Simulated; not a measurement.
System: SnH₂F₂, charge 0, singlet. SnH2F2 (SMILES [F][SnH2][F]).
B3LYP-D3(BJ)/def2-TZVP minimum from the program:
```
Sn
F 1 1.9230
F 1 1.9230 2 103.40
H 1 1.6964 2 106.91 3 112.64
H 1 1.6964 4 124.01 2 -124.89
```

Total energies in def2-SVP, 20 correlated electrons, 11 frozen orbitals. Radicals and triplets start from unrestricted determinants; spin-orbit coupling is neglected. Correlated methods leave the cores frozen (noble-gas shells, and filled d and f shells in the p block). Past Kr the def2 sets carry scalar-relativistic core potentials. Spin-orbit terms, left out, reach several kcal/mol for Br and I, and more for heavier atoms.

```json
[
 {"method": "HF", "program": "unnamed code", "energy (Eh)": "-413.25626", "minus CCSDT(Q) (mEh)": "491.02"},
 {"method": "MP2", "program": "unnamed code", "energy (Eh)": "-413.72278", "minus CCSDT(Q) (mEh)": "24.49"},
 {"method": "CCSD", "program": "unnamed code", "energy (Eh)": "-413.73822", "minus CCSDT(Q) (mEh)": "9.05"},
 {"method": "CCSD(T)", "program": "unnamed code", "energy (Eh)": "-413.74545", "minus CCSDT(Q) (mEh)": "1.83"},
 {"method": "CCSDT(Q)", "program": "unnamed code", "energy (Eh)": "-413.74728", "minus CCSDT(Q) (mEh)": "0.00"}
]
```

Rough core times of the program's runs on a shared machine: CCSD(T) under 20 s, CCSDT(Q) 2 min.
